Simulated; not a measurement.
`[SiH3][C@@H]1N[Si@H]1Cl` + `C=C(N)S` → `C=C(N)S[SiH3]` + `Cl[SiH]1CN1`  (ligand exchange at the Si–C bond)

Program: an electronic-structure code. Geometries: PBE0-D4/def2-TZVP. ΔE: electronic, gas phase. CCSD(T)/CBS is the MP2 limit (def2-TZVPP, def2-QZVPP) plus CCSD(T) − MP2 in def2-TZVPP, frozen cores. DFT in def2-TZVPP. HSE06 is defined as in plane-wave codes. Each species was taken in one conformer, which may not be the lowest.

```
             level  ΔE (kcal/mol)
           PBE0-D4          -14.6
               PBE          -14.0
             HSE06          -14.4
  CCSD(T)/def2-SVP          -13.0
    MP2/def2-TZVPP          -14.2
CCSD(T)/def2-TZVPP          -13.5
    MP2/def2-QZVPP          -14.4
      HF/CBS(def2)          -13.7
```

**Question.** What does CCSD(T)/CBS give? (Best estimate.)

**Answer.** Computed: -13.8 kcal/mol. The listed levels differ from it by -0.8, -0.2, -0.6, 0.8, -0.4, 0.3, -0.6, 0.1 kcal/mol.

Largest T1 diagnostic among the species: 0.012.

Leaving LDA and LC-ωPBE aside and taking each functional with its dispersion term where it has one, the values, not all of them listed here, spread over 1.2 kcal/mol, from r2SCAN0-D4 to CAM-B3LYP-D4. At CCSD(T), def2-SVP lies +0.8 kcal/mol from the extrapolated value and def2-TZVPP +0.3 kcal/mol.

CCSD(T)/CBS has its own doubt, a few kJ/mol and more with outer-core shells, so smaller differences from it don't rank the levels.

Wall-clock times of runs on species here (8 to 12 atoms): LC-wPBE/def2-TZVPP single point (4 runs), 2.7 to 3.4 s each; PBE0-D4/def2-TZVP vibrational analysis (4 runs), 2 to 2.9 min each. They ran on 2 to 4 threads of various AMD EPYC, Arm Neoverse and Intel Xeon processors (where recorded). Some hosts were shared with other jobs. The program was a development build.
